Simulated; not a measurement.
Saddle point of CH$_{9}$NSSi, closed shell (CH₆SSi ([CH3][SiH2][SH]) + NH₃ → CH₇NSi ([CH3][SiH2][NH2]) + H₂S; bonds formed: Si1–N7, S2–H6; bonds broken: Si1–S2, H6–N7), PBE0-D4/def2-TZVP structure:

```
atom    x (Å)    y (Å)    z (Å)
 Si1  -0.7825   0.2255   0.0273
  S2   1.1140  -1.8817   0.5168
  H3  -1.7119  -0.8977   0.2442
  H4  -1.6484   1.3018  -0.5781
  C5   0.1511   1.0601   1.4006
  H6   0.8677  -0.8585  -1.1057
  N7   0.2270  -0.0678  -1.5228
  H8   0.3065  -2.8793   0.1223
  H9   1.1841   1.2490   1.0980
 H10  -0.3145   2.0121   1.6650
 H11   0.1934   0.4012   2.2680
 H12  -0.3318  -0.4130  -2.2983
 H13   0.7453   0.7482  -1.8375
```

Energies are electronic, without zero-point energy. Barriers and step energies count from the start structure reached by relaxing down the imaginary mode; all methods use the PBE0-D4 structures, on which another method's saddle can fall below an end. Basis: def2-TZVPP, with def2-QZVPP for the basis limit; cores frozen in the correlated methods. B3LYP uses VWN-RPA correlation. Extrapolation: Hartree–Fock as exp(−7.88 √X), correlation as X^−2.97.

| method | barrier (kJ/mol) | step energy (kJ/mol) |
| --- | --- | --- |
| SPW92 | 60.6 | 11.7 |
| PBE-D4 | 86.2 | 17.5 |
| BLYP-D4 | 94.9 | 11.4 |
| r2SCAN-D4 | 93.1 | 15.3 |
| B97M-V | 108.2 | 15.9 |
| PBE0-D4 | 93.5 | 17.1 |
| B3LYP-D4 | 100.4 | 11.0 |
| r2SCAN0-D4 | ? | 15.5 |
| BHLYP-D4 | 109.5 | 11.2 |
| CAM-B3LYP-D4 | 102.7 | 6.8 |
| wB97X-V | ? | 13.4 |
| wB97M-V | 102.8 | 15.0 |
| B2PLYP | 105.0 | 9.4 |
| PBE-QIDH | 99.8 | 15.2 |
| RPA on PBE | 110.4 | 9.7 |
| HF | ? | 6.3 |
| MP2 | 103.0 | 13.5 |
| CCSD | 113.0 | 10.3 |
| CCSD(T) | 107.3 | 11.7 |

Task: Fill in the withheld barriers. (An estimate is asked for; the value comes from the calculation.)

Result: Computed: HF 136.5; wB97X-V 106.6; r2SCAN0-D4 97.6 kJ/mol. Each is the energy of the saddle less that of the start structure, by the same method.

For comparison, the barrier by CCSD(T) at an estimated basis limit (MP2 extrapolated from triple and quadruple zeta, plus CCSD(T) − MP2 in triple zeta) is 103.9 kJ/mol.

T1 diagnostic: at most 0.011.

Labels in which every atom is bracketed show which atoms are joined, not bond orders.

For scale, one of the runs: CCSD(T)/def2-TZVPP, 272 basis functions, launched by `dft run in.yaml --threads 8 --pin off --events-out ev --progress --plain --max-ram 19148MiB`. Time: 26 s of wall clock on 8 CPU threads of an AMD EPYC 9R45; the host was shared. Peak host memory: 6.9 GiB.
